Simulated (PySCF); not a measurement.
Rn(2+) (radon, charge +2) across methods

[Xe] 4f14 5d10 6s2 6p4, high-spin 3P determinant. All numbers are calculated (PySCF 2.14, the spin-free X2C one-electron Hamiltonian (Gaussian nucleus), in aug-cc-pVTZ-DK3 (9s8p6d3f, 84 functions)).

| method | E (hartree) | mean ε 6s β (eV) | mean ε 6p α (eV) | mean ε 6p β (eV) | Σ⟨r²⟩ (bohr²) | ⟨S²⟩ |
| --- | --- | --- | --- | --- | --- | --- |
| r2SCAN | -23558.61 | -39.687 | -26.184 | -24.424 | 55.82 | 2.004 |
| BHandHLYP | -23558.34 | -42.485 | -28.229 | -26.560 | 55.99 | 2.003 |
| LDA | -23544.77 | -39.970 | -25.828 | -24.393 | 55.81 | 2.001 |
| UHF | -23552.06705 | -44.218 | -30.397 | -28.140 | 56.21 | 2.008 |
| PBE0 | -23558.43 | -41.015 | -27.105 | -25.424 | 55.82 | 2.003 |
| PBEsol | -23552.08 | -39.579 | -25.730 | -24.178 | 55.79 | 2.002 |
| PBE | -23558.82 | -39.493 | -25.690 | -24.156 | 55.87 | 2.002 |

Spin-orbit coupling is strong in this species (close to jj coupling), so the high-spin LS determinant is a model state, not a physical level.
